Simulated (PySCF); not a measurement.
Dipole moment (D) of eight silicon and germanium compounds: PBE beside CAM-B3LYP, computed with PySCF for isolated molecules in the bases named; differences from unrounded values. The eight are the first of their class met in an unordered collection, after screening for sound electronic states; none was chosen by its value, except that the dipole had to exceed 0.05 D. Each molecule has one DFT geometry for both levels.

| molecule | basis | CAM-B3LYP |
|---|---|---|
| C2H5ClSi2, SMILES Cl[Si@H]([SiH3])C#C | def2-TZVP | 1.70 |
| Si(H)(Br)(NH2)2 (BrH5N2Si), SMILES N[SiH](N)Br | def2-TZVP | 2.37 |
| GeHFBr2, SMILES [F][GeH]([Br])[Br] | def2-TZVP | 1.77 |
| C3H6OSi, SMILES C1=C[SiH2]CO1 | def2-TZVP | 0.23 |
| C2H7ClOSi2, SMILES [SiH2](/C(=C/[SiH3])Cl)O | def2-TZVP | 0.65 |
| Si(Cl)(Br)(NH2)2 (BrClH₄N₂Si), SMILES [Si](N)(Cl)(Br)N | def2-TZVP | 2.39 |
| CH7FOSi2, SMILES O[SiH2][SiH2]CF | def2-TZVP | 3.09 |
| Si(H)(NCO)(OH)2 (CH3NO3Si), SMILES N(=C=O)[SiH](O)O | def2-TZVP | 1.67 |

### Question
Estimate the PBE values and say how PBE differs from CAM-B3LYP over the set. (An estimate is asked for; the answer gives what the named calculation found.)

### Answer

```tsv
molecule	PBE	difference
C2H5ClSi2, SMILES Cl[Si@H]([SiH3])C#C	1.56	-0.15
Si(H)(Br)(NH2)2 (BrH5N2Si), SMILES N[SiH](N)Br	2.36	-0.01
GeHFBr2, SMILES [F][GeH]([Br])[Br]	1.59	-0.18
C3H6OSi, SMILES C1=C[SiH2]CO1	0.17	-0.05
C2H7ClOSi2, SMILES [SiH2](/C(=C/[SiH3])Cl)O	0.43	-0.22
Si(Cl)(Br)(NH2)2 (BrClH₄N₂Si), SMILES [Si](N)(Cl)(Br)N	2.40	0.01
CH7FOSi2, SMILES O[SiH2][SiH2]CF	2.77	-0.32
Si(H)(NCO)(OH)2 (CH3NO3Si), SMILES N(=C=O)[SiH](O)O	1.66	-0.02
```
PBE lies below CAM-B3LYP in 7 and above it in 1 of the eight; the mean signed difference is -0.12 and the largest -0.32 D.
